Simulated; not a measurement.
Trial structure: [GeF4]+ (intended: bonds F1–Ge2, Ge2–F3, Ge2–F4, Ge2–F5), every atom displaced at random, sigma 0.10 A.

```xyz
5

F      1.2143    -0.9986    -0.2055
Ge     0.0884    -0.0747     0.0566
F      0.5593     1.4719     0.0433
F     -1.1245    -0.1836    -1.2677
F     -0.7376    -0.2148     1.3733
```
Charge +1, spin multiplicity 2.

Problem. Where does a relaxation with B3LYP (VWN5)/def2-TZVP, unrestricted as run take it?

Solution. After 10 energy evaluations the energy has fallen by 48.1 kcal/mol and the intended bonds are there. The end point (C2v): minimum.

Final geometry:
```xyz
5

F      1.3566    -1.1751    -0.1827
Ge     0.0687    -0.1874     0.1716
F      0.3223     1.5191    -0.3160
F     -0.9506     0.1940    -1.2531
F     -0.7971    -0.3503     1.5801
```

At the end point <S²> = 0.76. Bonds are judged by distance (1.2 times the sum of covalent radii, 1.32 for bridging hydrogen, 1.5 where pieces are held stiffly; atoms across a flat four-ring of two O, N, S or halogen bridges, and doubly bridged s-block atoms, are not joined).
